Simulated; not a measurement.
**Cost against result**

Saddle point of C2H9FSi, singlet (C₂H₈Si (C[SiH2]C) + HF → C₂H₇FSi (C[SiH](C)F) + H₂; bonds formed: Si1–F7, H2–H6; bonds broken: Si1–H2, H6–F7), PBE0-D4/def2-TZVP structure:

| atom | x (Å) | y (Å) | z (Å) |
| --- | --- | --- | --- |
| Si1 | 0.1682 | 0.2767 | 0.4140 |
| H2 | 1.6248 | -0.5672 | 0.0418 |
| C3 | -0.5593 | -1.4364 | 0.6940 |
| C4 | -0.5433 | 0.9699 | -1.1553 |
| H5 | -0.1502 | 0.9877 | 1.6752 |
| H6 | 1.9617 | 0.3308 | 0.1247 |
| F7 | 1.7524 | 1.4884 | 0.3632 |
| H8 | -0.4481 | -2.0842 | -0.1789 |
| H9 | -1.6267 | -1.3369 | 0.9170 |
| H10 | -0.0910 | -1.9326 | 1.5477 |
| H11 | -0.2974 | 2.0249 | -1.2743 |
| H12 | -0.1608 | 0.4263 | -2.0226 |
| H13 | -1.6302 | 0.8526 | -1.1469 |

Barriers are electronic and count from the start structure reached by relaxing down the imaginary mode.

Basis: as named in each row; cores frozen in the correlated methods. B3LYP uses VWN-RPA correlation. Extrapolation: Hartree–Fock as exp(−7.88 √X), correlation as X^−2.97.

Times are rough, for one single point on 4 threads of a shared host (Arm Neoverse N1).

The estimate by CCSD(T) at an estimated basis limit (MP2 extrapolated from triple and quadruple zeta, plus CCSD(T) − MP2 in triple zeta) is 1.535 eV.

```
      method       basis  time (s)  barrier (eV)  method less estimate
          HF      STO-3G   under 1         3.602                 2.066
      PBE-D4      STO-3G   under 1         1.251                -0.284
       SPW92    def2-SVP   under 1         0.841                -0.695
    B3LYP-D4       6-31G         1         1.529                -0.006
      PBE-D4    def2-SVP         1         1.112                -0.424
     PBE0-D4    def2-SVP         1         1.341                -0.194
       SPW92  def2-TZVPP         2         0.953                -0.582
      PBE-D4  def2-TZVPP         3         1.219                -0.316
     BLYP-D4  def2-TZVPP         3         1.331                -0.204
    B3LYP-D4  def2-TZVPP         4         1.462                -0.074
    BHLYP-D4  def2-TZVPP         4         1.652                 0.117
     PBE0-D4  def2-TZVPP         5         1.405                -0.131
CAM-B3LYP-D4  def2-TZVPP         5         1.460                -0.075
     wB97M-V    def2-SVP         6         1.334                -0.201
   r2SCAN-D4  def2-TZVPP         6         1.293                -0.243
     CCSD(T)    def2-SVP         8         1.666                 0.131
  r2SCAN0-D4  def2-TZVPP         8         1.438                -0.097
      B2PLYP  def2-TZVPP         8         1.503                -0.033
    PBE-QIDH  def2-TZVPP         8         1.511                -0.025
  RPA on PBE  def2-TZVPP         9         1.539                 0.004
     wB97X-V  def2-TZVPP        12         1.468                -0.068
     wB97M-V  def2-TZVPP        13         1.423                -0.112
      B97M-V  def2-TZVPP        14         1.433                -0.102
         MP2  def2-QZVPP        37         1.481                -0.055
     CCSD(T)  def2-TZVPP       240         1.572                 0.037
```

All methods are single points on the PBE0-D4 structures.

No T1 diagnostic of these runs exceeds 0.012.
